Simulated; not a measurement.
**Nudged elastic band run: C2H5ClOSi**

Input file:

```yaml
crystal:
  periodic: [false, false, false]
  atoms:
    - { symbol: O, position_ang: [-1.967168, -0.120946, 0.916951] }
    - { symbol: C, position_ang: [-1.214215, 0.830116, 0.57802] }
    - { symbol: C, position_ang: [0.263344, 0.625129, 0.07127] }
    - { symbol: Si, position_ang: [0.686176, -1.18869, -0.328553] }
    - { symbol: Cl, position_ang: [0.501712, 1.73083, -1.418901] }
    - { symbol: H, position_ang: [-1.527403, 1.920991, 0.594813] }
    - { symbol: H, position_ang: [0.952963, 1.048405, 0.83971] }
    - { symbol: H, position_ang: [-0.254469, -1.69847, -1.311701] }
    - { symbol: H, position_ang: [0.59849, -1.953331, 0.906441] }
    - { symbol: H, position_ang: [2.04377, -1.245333, -0.845049] }
magnetization:
  spin_polarized: true
basis:
  gaussian: { orbitals: STO-3G }
hamiltonian:
  xc: pbe
neb:
  order_check: false
  images: 9
  f_tol: 0.05
  max_iterations: 38
  final_atoms:
    - { symbol: O, position_ang: [-1.98958556, 0.27546373, 0.77716053] }
    - { symbol: C, position_ang: [-0.93671035, 1.09897537, 0.32868309] }
    - { symbol: C, position_ang: [0.2819225, 0.68873531, -0.13564278] }
    - { symbol: Si, position_ang: [0.91916364, -1.05541985, -0.31587005] }
    - { symbol: Cl, position_ang: [1.43132587, 2.01511164, -0.64599777] }
    - { symbol: H, position_ang: [-1.21663734, 2.16999903, 0.39596567] }
    - { symbol: H, position_ang: [-1.59690739, -0.68008805, 0.66087709] }
    - { symbol: H, position_ang: [-0.13992146, -1.95501879, 0.13457019] }
    - { symbol: H, position_ang: [2.09962526, -1.26043327, 0.51000054] }
    - { symbol: H, position_ang: [1.23092484, -1.34862411, -1.70674549] }
  initial_path:
    images:
      - { positions_ang: [[-1.967168, -0.120946, 0.916951], [-1.214215, 0.830116, 0.57802], [0.263344, 0.625129, 0.07127], [0.686176, -1.18869, -0.328553], [0.501712, 1.73083, -1.418901], [-1.527403, 1.920991, 0.594813], [0.952963, 1.048405, 0.83971], [-0.254469, -1.69847, -1.311701], [0.59849, -1.953331, 0.906441], [2.04377, -1.245333, -0.845049]] }
      - { positions_ang: [[-1.91067899, -0.06686311, 0.96218934], [-1.17639693, 0.8662569, 0.57459028], [0.27137401, 0.64471988, 0.05058051], [0.71422929, -1.15688884, -0.33460203], [0.48937563, 1.70871517, -1.45195563], [-1.48906205, 1.95449361, 0.58134512], [0.72118322, 0.8418009, 0.87666594], [-0.23651546, -1.69267438, -1.3091338], [0.64205881, -1.92488884, 0.91523342], [2.05763247, -1.22597029, -0.86191216]] }
      - { positions_ang: [[-1.85418999, -0.01278022, 1.00742768], [-1.13857887, 0.9023978, 0.57116057], [0.27940403, 0.66431076, 0.02989103], [0.74228258, -1.12508769, -0.34065106], [0.47703925, 1.68660034, -1.48501025], [-1.45072109, 1.98799622, 0.56787724], [0.48940344, 0.63519681, 0.91362188], [-0.21856192, -1.68687876, -1.3065666], [0.68562761, -1.89644669, 0.92402583], [2.07149495, -1.20660757, -0.87877531]] }
      - { positions_ang: [[-1.79770098, 0.04130267, 1.05266602], [-1.1007608, 0.9385387, 0.56773085], [0.28743404, 0.68390164, 0.00920154], [0.77033587, -1.09328653, -0.3467001], [0.46470288, 1.66448551, -1.51806488], [-1.41238014, 2.02149883, 0.55440936], [0.25762367, 0.42859271, 0.95057783], [-0.20060837, -1.68108314, -1.30399941], [0.72919642, -1.86800453, 0.93281825], [2.08535742, -1.18724486, -0.89563847]] }
      - { positions_ang: [[-1.74121198, 0.09538556, 1.09790436], [-1.06294273, 0.9746796, 0.56430113], [0.29546405, 0.70349252, -0.01148794], [0.79838916, -1.06148538, -0.35274913], [0.4523665, 1.64237068, -1.5511195], [-1.37403918, 2.05500143, 0.54094149], [0.02584389, 0.22198861, 0.98753377], [-0.18265483, -1.67528752, -1.30143221], [0.77276522, -1.83956238, 0.94161066], [2.09921989, -1.16788215, -0.91250163]] }
      - { positions_ang: [[-1.68472297, 0.14946845, 1.1431427], [-1.02512466, 1.01082051, 0.56087142], [0.30349407, 0.7230834, -0.03217743], [0.82644245, -1.02968422, -0.35879816], [0.44003013, 1.62025585, -1.58417413], [-1.33569823, 2.08850404, 0.52747361], [-0.20593589, 0.01538452, 1.02448971], [-0.16470129, -1.6694919, -1.29886501], [0.81633403, -1.81112022, 0.95040308], [2.11308236, -1.14851943, -0.92936478]] }
      - { positions_ang: [[-1.74569549, 0.17466751, 1.06994626], [-1.0074418, 1.02845148, 0.51443375], [0.29917975, 0.71621379, -0.0528705], [0.84498669, -1.03483135, -0.35021254], [0.63828928, 1.69922701, -1.39653886], [-1.31188605, 2.10480304, 0.50117202], [-0.48413019, -0.12371, 0.95176719], [-0.15974532, -1.72659728, -1.01217797], [1.07299228, -1.70098283, 0.86232257], [1.93665086, -1.18854037, -1.08484092]] }
      - { positions_ang: [[-1.80666801, 0.19986656, 0.99674983], [-0.98975894, 1.04608245, 0.46799609], [0.29486544, 0.70934417, -0.07356357], [0.86353093, -1.03997847, -0.34162692], [0.83654842, 1.77819817, -1.20890359], [-1.28807387, 2.12110204, 0.47487043], [-0.76232449, -0.26280451, 0.87904466], [-0.15478936, -1.78370266, -0.72549093], [1.32965052, -1.59084544, 0.77424206], [1.76021936, -1.2285613, -1.24031706]] }
      - { positions_ang: [[-1.86764052, 0.22506562, 0.92355339], [-0.97207608, 1.06371342, 0.42155842], [0.29055113, 0.70247455, -0.09425664], [0.88207516, -1.0451256, -0.3330413], [1.03480757, 1.85716933, -1.02126832], [-1.2642617, 2.13740103, 0.44856884], [-1.04051879, -0.40189902, 0.80632214], [-0.14983339, -1.84080804, -0.43880389], [1.58630877, -1.48070805, 0.68616156], [1.58378785, -1.26858224, -1.3957932]] }
      - { positions_ang: [[-1.92861304, 0.25026467, 0.85035696], [-0.95439322, 1.0813444, 0.37512075], [0.28623681, 0.69560493, -0.11494971], [0.9006194, -1.05027273, -0.32445567], [1.23306672, 1.93614048, -0.83363305], [-1.24044952, 2.15370003, 0.42226726], [-1.31871309, -0.54099353, 0.73359961], [-0.14487743, -1.89791342, -0.15211685], [1.84296701, -1.37057066, 0.59808105], [1.40735635, -1.30860318, -1.55126934]] }
      - { positions_ang: [[-1.98958556, 0.27546373, 0.77716053], [-0.93671035, 1.09897537, 0.32868309], [0.2819225, 0.68873531, -0.13564278], [0.91916364, -1.05541985, -0.31587005], [1.43132587, 2.01511164, -0.64599777], [-1.21663734, 2.16999903, 0.39596567], [-1.59690739, -0.68008805, 0.66087709], [-0.13992146, -1.95501879, 0.13457019], [2.09962526, -1.26043327, 0.51000054], [1.23092484, -1.34862411, -1.70674549]] }
```

Run as:

```bash
$ dft run input.yaml --threads 1 --pin off --max-ram 2048MiB --backend cpu --events-out ev --progress --plain --runs-dir out
```

Output, in part (warnings, iteration lines, the closing report on the highest movable image, with atoms numbered from 0):

```
NEB end point (image 0): max|allowed force component| = 1.056e-2 eV/Å (the criterion of neb.relax_end_points is 1.000e-2)
NEB end point (image 10): max|allowed force component| = 1.288e-2 eV/Å (the criterion of neb.relax_end_points is 1.000e-2)
NEB iter   1: max|band force component| = 1.305e1 eV/Å  barrier→ = 6.4127 eV  barrier← = 6.0640 eV  Δτ_max = 0.1988 Å  (301 SCF iters)
NEB iter   2: max|band force component| = 4.680e0 eV/Å  barrier→ = 4.9389 eV  barrier← = 4.5902 eV  Δτ_max = 0.2000 Å  (300 SCF iters)
NEB iter   3: max|band force component| = 5.477e0 eV/Å  barrier→ = 3.8115 eV  barrier← = 3.4629 eV  Δτ_max = 0.1002 Å  (290 SCF iters)
NEB iter   4: max|band force component| = 1.788e0 eV/Å  barrier→ = 3.4568 eV  barrier← = 3.1082 eV  Δτ_max = 0.1989 Å  (256 SCF iters)
NEB iter   5: max|band force component| = 1.365e0 eV/Å  barrier→ = 3.3100 eV  barrier← = 2.9613 eV  Δτ_max = 0.1998 Å  (268 SCF iters)
NEB iter   6: max|band force component| = 2.988e0 eV/Å  barrier→ = 3.2866 eV  barrier← = 2.9380 eV  Δτ_max = 0.1005 Å  (262 SCF iters)
NEB iter   7: max|band force component| = 9.139e-1 eV/Å  barrier→ = 3.0001 eV  barrier← = 2.6514 eV  Δτ_max = 0.2000 Å  (246 SCF iters)
NEB iter   8: max|band force component| = 6.974e-1 eV/Å  barrier→ = 2.3420 eV  barrier← = 1.9934 eV  Δτ_max = 0.1800 Å  (252 SCF iters)
NEB iter   9: max|band force component| = 6.143e-1 eV/Å  barrier→ = 2.1098 eV  barrier← = 1.7611 eV  Δτ_max = 0.1464 Å  (247 SCF iters)
NEB iter  10: max|band force component| = 2.689e0 eV/Å  barrier→ = 2.0226 eV  barrier← = 1.6739 eV  CI = image 4  Δτ_max = 0.1989 Å  (244 SCF iters)
NEB iter  11: max|band force component| = 2.219e0 eV/Å  barrier→ = 1.9382 eV  barrier← = 1.5895 eV  CI = image 4  Δτ_max = 0.1996 Å  (252 SCF iters)
NEB iter  12: max|band force component| = 1.584e0 eV/Å  barrier→ = 2.2067 eV  barrier← = 1.8580 eV  CI = image 4  Δτ_max = 0.2000 Å  (258 SCF iters)
NEB iter  13: max|band force component| = 1.120e0 eV/Å  barrier→ = 2.6391 eV  barrier← = 2.2905 eV  CI = image 4  Δτ_max = 0.1003 Å  (262 SCF iters)
NEB iter  14: max|band force component| = 7.580e-1 eV/Å  barrier→ = 2.5644 eV  barrier← = 2.2157 eV  CI = image 4  Δτ_max = 0.0999 Å  (258 SCF iters)
NEB iter  15: max|band force component| = 3.651e-1 eV/Å  barrier→ = 2.5516 eV  barrier← = 2.2030 eV  CI = image 4  Δτ_max = 0.1800 Å  (248 SCF iters)
NEB iter  16: max|band force component| = 3.943e-1 eV/Å  barrier→ = 2.5199 eV  barrier← = 2.1713 eV  CI = image 4  Δτ_max = 0.0902 Å  (253 SCF iters)
NEB iter  17: max|band force component| = 3.207e-1 eV/Å  barrier→ = 2.5051 eV  barrier← = 2.1564 eV  CI = image 4  Δτ_max = 0.0905 Å  (254 SCF iters)
NEB iter  18: max|band force component| = 4.991e-1 eV/Å  barrier→ = 2.4922 eV  barrier← = 2.1436 eV  CI = image 4  Δτ_max = 0.0451 Å  (254 SCF iters)
NEB iter  19: max|band force component| = 1.843e-1 eV/Å  barrier→ = 2.4873 eV  barrier← = 2.1386 eV  CI = image 4  Δτ_max = 0.0902 Å  (261 SCF iters)
NEB iter  20: max|band force component| = 1.369e-1 eV/Å  barrier→ = 2.4806 eV  barrier← = 2.1320 eV  CI = image 4  Δτ_max = 0.0850 Å  (254 SCF iters)
NEB iter  21: max|band force component| = 9.430e-2 eV/Å  barrier→ = 2.4786 eV  barrier← = 2.1300 eV  CI = image 4  Δτ_max = 0.0226 Å  (258 SCF iters)
NEB iter  22: max|band force component| = 9.751e-2 eV/Å  barrier→ = 2.4792 eV  barrier← = 2.1306 eV  CI = image 4  Δτ_max = 0.0113 Å  (235 SCF iters)
NEB iter  23: max|band force component| = 4.992e-2 eV/Å  barrier→ = 2.4783 eV  barrier← = 2.1296 eV  CI = image 4  Δτ_max = 0.0000 Å  (463 SCF iters)
Total energy: -24303.15207934 eV, -893.1243656477 hartree
Atom 0 at    -1.774100     0.426093     1.115582 Å, force     0.007610    -0.000013    -0.009044 eV/Å
Atom 1 at    -1.087906     1.030877     0.112986 Å, force    -0.017368    -0.017253    -0.006442 eV/Å
Atom 2 at     0.279225     0.587171     0.333842 Å, force     0.000601    -0.007315    -0.013564 eV/Å
Atom 3 at     0.723727    -1.102963    -0.426545 Å, force    -0.004113     0.001144     0.002811 eV/Å
Atom 4 at     1.630891     1.790563    -0.132318 Å, force     0.001365     0.004905    -0.001060 eV/Å
Atom 5 at    -1.592732     1.703772    -0.616743 Å, force     0.008116     0.012620     0.004976 eV/Å
Atom 6 at    -0.593460     0.108133     1.429220 Å, force     0.002797    -0.000888     0.020791 eV/Å
Atom 7 at    -0.361336    -2.030710    -0.137996 Å, force     0.002008     0.005591     0.000866 eV/Å
Atom 8 at     1.954141    -1.567227     0.193945 Å, force    -0.003907     0.000856     0.001236 eV/Å
Atom 9 at     0.904749    -0.997008    -1.868972 Å, force     0.002891     0.000353    -0.000570 eV/Å
Dipole moment:    -0.392893    -0.329234    -0.106390 e Å
```

It converged. A structure lower than the first end lies on the path between it and the top, so the climb from that side starts below the end, which may itself be a saddle point or a shallow side well. Neighbouring images differ by up to 2.5 eV, so the band resolves the path poorly. A vibrational analysis at the climbing image gives one clearly imaginary mode, 1720i cm⁻¹: a first-order saddle point. The orbitals stay closed-shell, which can raise the energy where a bond breaks towards radicals; this wasn't checked here. Limits of this set-up: minimal basis.

Final band (atoms are numbered from 1 in the order of the input):

| image | path coordinate (Å) | energy (eV) | C3–H7 (Å) | O1–H7 (Å) |
| --- | --- | --- | --- | --- |
| 0 | 0.00 | 0.00 | 1.12 | 3.15 |
| 1 | 1.66 | -0.01 | 1.11 | 2.75 |
| 2 | 3.31 | 0.01 | 1.11 | 2.68 |
| 3 | 4.96 | 0.03 | 1.11 | 2.66 |
| 4 | 6.62 | 2.48 | 1.48 | 1.26 |
| 5 | 7.04 | 1.75 | 1.91 | 1.06 |
| 6 | 7.46 | 1.16 | 2.20 | 1.04 |
| 7 | 7.88 | 0.77 | 2.35 | 1.04 |
| 8 | 8.30 | 0.53 | 2.43 | 1.04 |
| 9 | 8.72 | 0.39 | 2.46 | 1.04 |
| 10 | 9.14 | 0.35 | 2.46 | 1.04 |

Run time: 10 min on 1 thread of Arm Neoverse V2, on a shared host, peak memory 0.12 GiB.
